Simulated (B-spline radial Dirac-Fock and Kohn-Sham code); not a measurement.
# Photoelectron lines of Md⁵⁺ at 2660 eV

System: Md⁵⁺, configuration [Rn] 5f10.

The computed values come from an atomic code on a B-spline grid: independent-particle photoionisation in a Dirac-Hartree-Slater potential with a Latter tail, all multipoles, thresholds from Dirac-Fock ΔSCF. The asymmetry parameter β is from the dipole term alone. Kinetic energies are from the vacuum level. Open shells are spread statistically over j, without multiplet splitting.

The last column is dσ/dΩ = σ/(4π) · [1 − (β/2) P₂(cos θ)] at θ = 90° from the beam of unpolarised light.

| subshell | electrons | binding (eV) | kinetic (eV) | σ (kb) | β | dσ/dΩ (kb/sr) |
| --- | --- | --- | --- | --- | --- | --- |
| 4s | 2 | 2109.8 | 550.2 | 13.5 | 1.26 | 1.41 |
| 4p1/2 | 2 | 1906.1 | 753.9 | 12.7 | 0.93 | 1.25 |
| 4p3/2 | 4 | 1508.3 | 1151.7 | 57.5 | 1.08 | 5.82 |
| 4d3/2 | 4 | 1189.5 | 1470.5 | 80.1 | 0.93 | 7.85 |
| 4d5/2 | 6 | 1119.2 | 1540.8 | 116 | 1.20 | 12.0 |
| 4f5/2 | 6 | 697.7 | 1962.3 | 95.9 | 1.04 | 9.61 |
| 4f7/2 | 8 | 678.7 | 1981.3 | 120 | 1.04 | 12.0 |
| 5s | 2 | 554.0 | 2106.0 | 5.02 | 1.47 | 0.546 |
| 5p1/2 | 2 | 467.7 | 2192.3 | 4.92 | 1.49 | 0.537 |
| 5p3/2 | 4 | 365.1 | 2294.9 | 16.6 | 1.39 | 1.78 |
| 5d3/2 | 4 | 236.5 | 2423.5 | 17.8 | 1.21 | 1.85 |
| 5d5/2 | 6 | 221.0 | 2439.0 | 25.0 | 1.40 | 2.69 |
| 5f5/2 | 4.29 | 79.01 | 2581.0 | 8.52 | 1.14 | 0.871 |
| 5f7/2 | 5.71 | 76.48 | 2583.5 | 10.5 | 1.13 | 1.07 |
| 6s | 2 | 135.8 | 2524.2 | 1.18 | 1.50 | 0.129 |
| 6p1/2 | 2 | 105.7 | 2554.3 | 1.05 | 1.55 | 0.116 |
| 6p3/2 | 4 | 85.72 | 2574.3 | 3.14 | 1.44 | 0.340 |

Branching ratios of the spin-orbit partners (statistical value in brackets): 4p 4.52 (2.00), 4d 1.45 (1.50), 4f 1.25 (1.33), 5p 3.37 (2.00), 5d 1.41 (1.50), 5f 1.23 (1.33), 6p 2.98 (2.00).
